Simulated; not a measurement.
U+, 91 electrons, occupied as [Rn] 5f3 7s2 (the NIST ground configuration). All-electron calculation, scalar-relativistic Kohn-Sham, Slater X-alpha with alpha = 1.024, spin-polarised, spherical densities, finite nucleus; open shells are filled with parallel spins first (spin-orbit coupling, left out, can overturn this in heavy ions); Fermi nuclear charge, rms radius 5.8571 fm. Program: a radial shooting solver on a logarithmic mesh with Libxc functionals.

Normalised radial functions P(r) = r R(r), r in bohr:

| r | 6p up | 5f down | 7s down |
|---|---|---|---|
| 0.003076 | 0.0134 | 0.0000 | 0.0465 |
| 0.003609 | 0.0172 | 0.0000 | 0.0488 |
| 0.004235 | 0.0219 | 0.0000 | 0.0504 |
| 0.004931 | 0.0276 | 0.0000 | 0.0511 |
| 0.005786 | 0.0349 | 0.0000 | 0.0507 |
| 0.00679 | 0.0439 | 0.0000 | 0.0486 |
| 0.007905 | 0.0542 | 0.0001 | 0.0448 |
| 0.009276 | 0.0670 | 0.0001 | 0.0384 |
| 0.01089 | 0.0820 | 0.0002 | 0.0293 |
| 0.01267 | 0.0979 | 0.0003 | 0.0179 |
| 0.01487 | 0.1161 | 0.0005 | 0.0033 |
| 0.01745 | 0.1346 | 0.0009 | -0.0138 |
| 0.02032 | 0.1511 | 0.0016 | -0.0313 |
| 0.02384 | 0.1647 | 0.0027 | -0.0495 |
| 0.02798 | 0.1714 | 0.0046 | -0.0650 |
| 0.03257 | 0.1675 | 0.0076 | -0.0745 |
| 0.03822 | 0.1486 | 0.0127 | -0.0759 |
| 0.04486 | 0.1112 | 0.0207 | -0.0653 |
| 0.05222 | 0.0571 | 0.0325 | -0.0429 |
| 0.06128 | -0.0168 | 0.0508 | -0.0072 |
| 0.07191 | -0.0998 | 0.0775 | 0.0358 |
| 0.08372 | -0.1735 | 0.1126 | 0.0751 |
| 0.09825 | -0.2259 | 0.1610 | 0.1029 |
| 0.1153 | -0.2311 | 0.2214 | 0.1043 |
| 0.1342 | -0.1780 | 0.2870 | 0.0741 |
| 0.1575 | -0.0612 | 0.3580 | 0.0119 |
| 0.1848 | 0.0950 | 0.4195 | -0.0652 |
| 0.2152 | 0.2377 | 0.4546 | -0.1264 |
| 0.2525 | 0.3254 | 0.4501 | -0.1485 |
| 0.2963 | 0.3011 | 0.3878 | -0.1083 |
| 0.345 | 0.1613 | 0.2680 | -0.0173 |
| 0.4048 | -0.0739 | 0.0816 | 0.1016 |
| 0.4751 | -0.3190 | -0.1497 | 0.1926 |
| 0.5531 | -0.4699 | -0.3851 | 0.2089 |
| 0.649 | -0.4671 | -0.6152 | 0.1322 |
| 0.7616 | -0.2773 | -0.7938 | -0.0200 |
| 0.8867 | 0.0336 | -0.8941 | -0.1822 |
| 1.041 | 0.4042 | -0.9200 | -0.3037 |
| 1.221 | 0.7138 | -0.8738 | -0.3216 |
| 1.422 | 0.8805 | -0.7807 | -0.2268 |
| 1.668 | 0.8977 | -0.6520 | -0.0317 |
| 1.958 | 0.7797 | -0.5120 | 0.2089 |
| 2.279 | 0.5974 | -0.3844 | 0.4214 |
| 2.674 | 0.3947 | -0.2672 | 0.5772 |
| 3.138 | 0.2266 | -0.1738 | 0.6357 |
| 3.654 | 0.1163 | -0.1077 | 0.6002 |
| 4.288 | 0.0489 | -0.0595 | 0.4897 |
| 5.032 | 0.0169 | -0.0294 | 0.3441 |
| 5.858 | 0.0050 | -0.0133 | 0.2124 |
| 6.874 | 0.0011 | -0.0049 | 0.1080 |
| 8.067 | 0.0002 | -0.0015 | 0.0455 |
| 9.391 | 0.0000 | -0.0004 | 0.0165 |
| 11.02 | 0.0000 | -0.0001 | 0.0045 |

6p up: eigenvalue -35.944 eV, 4 radial nodes at r = 0.0592, 0.168, 0.386, 0.874 bohr, <r> = 1.74 bohr, 90 % of the charge inside 2.49 bohr. 5f down (empty): eigenvalue -14.959 eV, 1 radial node at r = 0.430 bohr, <r> = 1.35 bohr, 90 % of the charge inside 2.16 bohr. 7s down: eigenvalue -11.260 eV, 6 radial nodes at r = 0.0154, 0.0630, 0.162, 0.353, 0.748, 1.71 bohr, <r> = 3.52 bohr, 90 % of the charge inside 5.01 bohr.

Time and hardware: the run behind this took 0.4 s on one thread (processor not recorded).
